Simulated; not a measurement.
Program: an electronic-structure code.

input.yaml

```yaml
crystal:
  periodic: [false, false, false]
  atoms:
    - { symbol: Ge, position_ang: [-0.022199, 0.042797, 0.047649] }
    - { symbol: Cl, position_ang: [0.007159, -0.008962, 2.174233] }
    - { symbol: F, position_ang: [1.598093, -0.124886, -0.51023] }
    - { symbol: Cl, position_ang: [-1.077591, 1.791938, -0.758387] }
    - { symbol: O, position_ang: [-0.901189, -1.354968, -0.560171] }
    - { symbol: H, position_ang: [-0.260838, -2.08163, -0.490328] }
basis:
  gaussian: { orbitals: def2-SVP }
hamiltonian:
  xc: pbe
md:
  timestep: 2.0
  n_steps: 25
  ensemble: nve
  temperature: 300.0
  initial_velocities: maxwell_boltzmann
  seed: 955832
  friction: 0.01
```

Run as:

```bash
$ dft run input.yaml --threads 2 --pin off --max-ram 3072MiB --backend cpu --events-out ev --progress --plain --runs-dir out
```

**Question.** What happens when this is run?

**Answer.** The program refused the input.

```
Error: invalid value for `md.friction`: only applies to ensemble: nvt_langevin or npt_langevin — drop it or switch ensemble
```

Run time: the PBE/def2-SVP dynamics run behind this (6 atoms in its input) lasted 0.02 s of wall time on 2 threads of Arm Neoverse V2. The host was shared, so the time is rough. The program was a development build.
